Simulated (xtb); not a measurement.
The aim was a calculation of C6H17OSi2 (SMILES [CH2][Si](C)(C)O[Si](C)(C)C), doublet, geometry from GFN2-xTB with xtb with GFN2-xTB.

Here is a job for xtb.
```
$ xtb mol.xyz --gfn 2 --chrg 0 --uhf 1 --json

# file mol.xyz
26

C    -2.11458283   -1.65463964   -1.31317324
Si   -1.58454491   -0.41557434   -0.05035988
C    -2.35044624    1.30782010   -0.36672228
C    -2.02640392   -0.95730004    1.72928231
O     0.04057231   -0.30171965   -0.15481260
Si    1.54819020    0.30189971   -0.02750395
C     1.68759632    1.83698840   -1.14719972
C     2.72536134   -1.07916526   -0.60089357
C     1.87142979    0.77151803    1.79093183
H    -1.41815710   -2.15387394   -1.96249618
H    -3.14318393   -1.93703912   -1.44896848
H    -3.43440078    1.26210299   -0.37034280
H    -2.04974238    2.01530279    0.40040904
H    -2.03119751    1.70372096   -1.32550065
H    -3.09640743   -1.09772684    1.84104873
H    -1.53978249   -1.89365799    1.98264387
H    -1.70959500   -0.21302709    2.45371451
H     1.44998486    1.59100926   -2.17782639
H     2.68903188    2.25522623   -1.13136209
H     1.00058860    2.61687079   -0.83246316
H     2.61453092   -1.96925377    0.01059600
H     3.76234982   -0.76454698   -0.54089029
H     2,52620168   -1.36347700   -1.62945489
H     1.19925638    1.55874901    2.11977506
H     2.88700470    1.12441626    1.93985390
H     1.72017869   -0.08092298    2.44650637
```

The log (banner, timings and long lists left out):

```
   ID    Z sym.   atoms
    1    6 C      1, 3, 4, 7-9
    2   14 Si     2, 6
    3    8 O      5
    4    1 H      10-26

           -------------------------------------------------
          |                Calculation Setup                |
           -------------------------------------------------

           -------------------------------------------------
          |                 G F N 2 - x T B                 |
           -------------------------------------------------

          ...................................................
          :                      SETUP                      :
          :.................................................:
          :  # basis functions                  65          :
          :  # atomic orbitals                  63          :
          :  # shells                           37          :
          :  # electrons                        55          :
          :  max. iterations                   250          :
          :  Hamiltonian                  GFN2-xTB          :
          :  restarted?                      false          :
          :  GBSA solvation                  false          :
          :  PC potential                    false          :
          :  electronic temp.          300.0000000     K    :
          :  accuracy                    1.0000000          :
          :  -> integral cutoff          0.2500000E+02      :
          :  -> integral neglect         0.1000000E-07      :
          :  -> SCF convergence          0.1000000E-05 Eh   :
          :  -> wf. convergence          0.1000000E-03 e    :
          :  Broyden damping             0.4000000          :
          :  net charge                          0          :
          :  unpaired electrons                  1          :
          ...................................................

 iter      E             dE          RMSdq      gap      omega  full diag
   1    -29.2389846 -0.292390E+02  0.409E+00    5.54       0.0  T
   2    -29.3594073 -0.120423E+00  0.269E+00    4.54       1.0  T
   3    -29.3699857 -0.105784E-01  0.127E+00    5.36       1.0  T
   4    -29.3774785 -0.749280E-02  0.645E-01    4.84       1.0  T
   5    -29.3799898 -0.251129E-02  0.326E-01    4.98       1.0  T
   6    -29.3802441 -0.254294E-03  0.156E-01    5.00       1.0  T
   7    -29.3803904 -0.146347E-03  0.576E-02    5.05       1.0  T
   8    -29.3803902  0.271995E-06  0.279E-02    5.07       1.0  T
[...]
         :: total energy             -28.994441160383 Eh    ::
[...]
                             2 Si   0.848
     4   6 C    3.979 --    15 H    0.997    16 H    0.992    17 H    0.987
                             2 Si   0.847
     5   8 O    2.361 --     6 Si   1.092     2 Si   1.061
     6  14 Si   3.850 --     5 O    1.092     8 C    0.896     7 C    0.876
                             9 C    0.875
     7   6 C    3.978 --    19 H    0.995    18 H    0.990    20 H    0.989
                             6 Si   0.876
     8   6 C    3.965 --    22 H    0.990    21 H    0.988    23 H    0.963
                             6 Si   0.896
     9   6 C    3.977 --    25 H    0.995    24 H    0.990    26 H    0.990
                             6 Si   0.875
    10   1 H    0.997 --     1 C    0.986
    11   1 H    0.997 --     1 C    0.992
    12   1 H    0.999 --     3 C    0.996
    13   1 H    0.999 --     3 C    0.987
    14   1 H    0.999 --     3 C    0.992
    15   1 H    0.999 --     4 C    0.997
    16   1 H    0.999 --     4 C    0.992
    17   1 H    0.999 --     4 C    0.987
    18   1 H    0.999 --     7 C    0.990
    19   1 H    0.999 --     7 C    0.995
    20   1 H    0.999 --     7 C    0.989
    21   1 H    0.999 --     8 C    0.988
    22   1 H    0.997 --     8 C    0.990
    23   1 H    0.999 --     8 C    0.963
    24   1 H    0.999 --     9 C    0.990
    25   1 H    0.999 --     9 C    0.995
    26   1 H    0.999 --     9 C    0.990
 ---------------------------------------------------------------------------

Topologies differ in total number of bonds
Writing topology from bond orders to xtbtopo.mol

molecular dipole:
                 x           y           z       tot (Debye)
 q only:       -0.080      -0.084      -0.063
   full:       -0.121       0.120       0.073       0.472
molecular quadrupole (traceless):
                xx          xy          yy          xz          yz          zz
 q only:        2.356       0.854      -1.007       0.506       0.698      -1.349
  q+dip:        1.622       0.830      -0.819       0.743       1.292      -0.803
   full:        2.380       0.866      -1.178       0.258       0.391      -1.202

           -------------------------------------------------
          | TOTAL ENERGY              -28.994441160383 Eh   |
          | GRADIENT NORM               0.100554724839 Eh/α |
          | HOMO-LUMO GAP               5.065370659870 eV   |
           -------------------------------------------------

normal termination of xtb
```

Find the mistake and give the fix.

A coordinate of atom 23 has a decimal comma. The run ends without an error, but with the wrong result: -28.99444 Eh against -29.02572 Eh for the correct input (19.63 kcal/mol). Signs: gap 5.07 eV in place of 5.02 eV; gradient norm 0.101 Eh/bohr in place of 0.000 Eh/bohr. Mend: use a decimal point.
```diff
-H     2,52620168   -1.36347700   -1.62945489
+H      2.52620168    -1.36347700    -1.62945489
```
